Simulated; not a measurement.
## Molecular dynamics of BFH$_{4}$O$_{2}$

input.yaml

```yaml
crystal:
  periodic: [false, false, false]
  atoms:
    - { symbol: B, position_ang: [0.066474, 0.24242, 0.061441] }
    - { symbol: F, position_ang: [-0.299134, -0.351644, 1.604853] }
    - { symbol: O, position_ang: [1.367281, -0.043388, -0.263157] }
    - { symbol: H, position_ang: [1.450248, -0.783215, -0.868987] }
    - { symbol: H, position_ang: [-0.873594, -0.074747, -0.625193] }
    - { symbol: O, position_ang: [-0.031412, 1.593005, 0.719944] }
    - { symbol: H, position_ang: [0.858297, 1.970964, 0.766089] }
    - { symbol: H, position_ang: [-0.226259, 0.791308, 1.62351] }
basis:
  gaussian: { orbitals: def2-SVP }
hamiltonian:
  xc: pbe0
  dispersion: d4
md:
  timestep: 0.5
  n_steps: 191
  ensemble: nve
  temperature: 300.0
  initial_velocities: maxwell_boltzmann
  seed: 10282
```

Run as:

```bash
$ dft run input.yaml --threads 1 --pin off --max-ram 2048MiB --backend cpu --events-out ev --progress --plain --runs-dir out
```

It starts at the highest image of a converged band. Of that band: The profile has 2 maxima (images 2, 6) with wells between them (image 4): this band takes more than one step, which may be the mechanism or a detour left from its start path. A vibrational analysis at the climbing image gives one clearly imaginary mode, 925i cm⁻¹: a first-order saddle point.

Output, in part (step lines, the closing report, with atoms numbered from 0):

```
md step     0: t =     0.00 fs  T =   300.0 K  F+E_penalty+E_count = -7540.91439441 eV  E_kin = 0.232668 eV  conserved = -7540.68172641 eV  (25 SCF iters)
[... lines left out ...]
Total energy: -7541.14514467 eV, -277.1319724950 hartree
Atom 0 at     0.286228     0.832952    -0.523492 Å, force     0.732947    -1.072613    -0.176672 eV/Å
Atom 1 at    -0.629559    -1.126346     2.590702 Å, force    -0.009031     0.738787    -0.111221 eV/Å
Atom 2 at     1.472304     0.110274    -0.530484 Å, force    -0.703271     1.462255     0.550094 eV/Å
Atom 3 at     1.495357    -0.529745    -1.234194 Å, force    -0.118355    -0.486331    -0.236769 eV/Å
Atom 4 at    -0.649678     0.385825    -1.173360 Å, force     0.091626     0.473955     0.105624 eV/Å
Atom 5 at     0.121713     1.963586     0.205480 Å, force     0.249075    -0.195586     0.602040 eV/Å
Atom 6 at     0.832650     2.192342     0.835762 Å, force    -0.260083    -0.265392    -0.724787 eV/Å
Atom 7 at    -0.695934    -0.196597     2.567840 Å, force     0.017091    -0.655075    -0.008310 eV/Å
Dipole moment:     0.200185     0.237982    -0.054328 e Å
```

The steps, from the saved trajectory:

| time (fs) | T (K) | potential energy less start (eV) | conserved less start (meV/atom) |
| --- | --- | --- | --- |
| 0 | 300 | 0.000 | 0.00 |
| 3 | 207 | 0.073 | 0.15 |
| 6 | 171 | 0.101 | 0.15 |
| 9 | 213 | 0.068 | 0.07 |
| 12 | 316 | -0.012 | 0.09 |
| 15 | 374 | -0.056 | 0.20 |
| 18 | 493 | -0.149 | 0.01 |
| 21 | 458 | -0.122 | 0.07 |
| 24 | 400 | -0.075 | 0.23 |
| 27 | 515 | -0.166 | 0.09 |
| 30 | 695 | -0.307 | -0.02 |
| 33 | 729 | -0.332 | 0.16 |
| 36 | 729 | -0.332 | 0.17 |
| 39 | 833 | -0.414 | -0.04 |
| 42 | 880 | -0.449 | 0.03 |
| 45 | 856 | -0.430 | 0.18 |
| 48 | 881 | -0.450 | 0.02 |
| 51 | 851 | -0.427 | -0.02 |
| 54 | 765 | -0.360 | 0.17 |
| 57 | 799 | -0.386 | 0.09 |
| 60 | 808 | -0.394 | 0.01 |
| 63 | 754 | -0.351 | 0.09 |
| 66 | 705 | -0.313 | 0.11 |
| 69 | 688 | -0.301 | 0.05 |
| 72 | 681 | -0.295 | 0.07 |
| 75 | 723 | -0.328 | 0.06 |
| 78 | 709 | -0.316 | 0.08 |
| 81 | 669 | -0.286 | 0.12 |
| 84 | 672 | -0.288 | 0.09 |
| 87 | 681 | -0.295 | 0.03 |
| 90 | 609 | -0.239 | 0.15 |
| 93 | 555 | -0.196 | 0.19 |

The run went to its last step. The conserved energy stayed within 0.24 meV per atom of its start (net change 0.00025 meV per atom), so the integration is sound. The kinetic energy rose, since the run started high on the potential surface and went downhill. It ends in pieces (BH3O2 + FH), so much of that is their flight and rotation, not heat. A run of 0.096 ps of so small a system gives no equilibrium averages. The orbitals stay closed-shell, which can raise the energy where a bond breaks towards radicals; this wasn't checked here.

Between its relaxed ends the band would form B1–O6, F2–H8 and break B1–F2, O6–H8. These pairs go: B1–O6 1.51 → 1.36 Å, F2–H8 1.15 → 0.93 Å, B1–F2 1.69 → 3.79 Å, O6–H8 1.22 → 3.30 Å. In the last frame they stand as after the step (other bonds may differ from the relaxed reactants and products). It ends as BH3O2 + FH. Pairs count as bonded within 1.25 times the sum of covalent radii (0.12 Å more for H–H).

Last frame:

```xyz
8
Properties=species:S:1:pos:R:3
B 0.286 0.833 -0.523
F -0.630 -1.126 2.591
O 1.472 0.110 -0.530
H 1.495 -0.530 -1.234
H -0.650 0.386 -1.173
O 0.122 1.964 0.205
H 0.833 2.192 0.836
H -0.696 -0.197 2.568
```

The run took 6.7 min on 1 thread of Arm Neoverse V2, with other jobs on the host, peak memory 0.16 GiB.
